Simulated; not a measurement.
Species: the nobelium ion No24+. Configuration: [Xe] 4f14 5d10 (the NIST ground configuration). All-electron calculation, scalar-relativistic Kohn-Sham, PBE, spin-polarised, spherical densities, finite nucleus; Fermi nuclear charge, rms radius 5.9 fm (estimated from 0.836 A^(1/3) + 0.57 fm). Program: a radial shooting solver on a logarithmic mesh with Libxc functionals.

Normalised radial functions P(r) = r R(r), r in bohr:

```
   r/bohr * 4f, o 5s, + 5d (the largest magnitude, 1.96, reaches the edge; | marks zero, & curves that meet)
 0.002114                             &   o
 0.003154                             &    o
 0.004668                             &    o
 0.006963                             &   o
  0.01031                             & o
  0.01537                           o *+
  0.02293                       o     * +
  0.03394                      o      |*  +
  0.05063                            o| *    +
  0.07554                             |     * o+
   0.1118                             |    +  o    *
   0.1668                     o +     |                      *
   0.2468                 &           |                          *
   0.3682                             |+         o        *
   0.5493                             |       *          +   o
   0.8129                             | *       o     +
    1.213                             *o  +
    1.795                             &
```

4f: eigenvalue -1212.4 eV, 0 radial nodes, <r> = 0.292 bohr, 90 % of the charge inside 0.445 bohr. 5s: eigenvalue -1041.6 eV, 4 radial nodes at r = 0.0126, 0.0535, 0.139, 0.313 bohr, <r> = 0.533 bohr, 90 % of the charge inside 0.746 bohr. 5d: eigenvalue -694.28 eV, 2 radial nodes at r = 0.135, 0.358 bohr, <r> = 0.654 bohr, 90 % of the charge inside 0.929 bohr.

Time and hardware: the calculation behind this needed 3.7 s of wall time on one thread (processor not recorded).
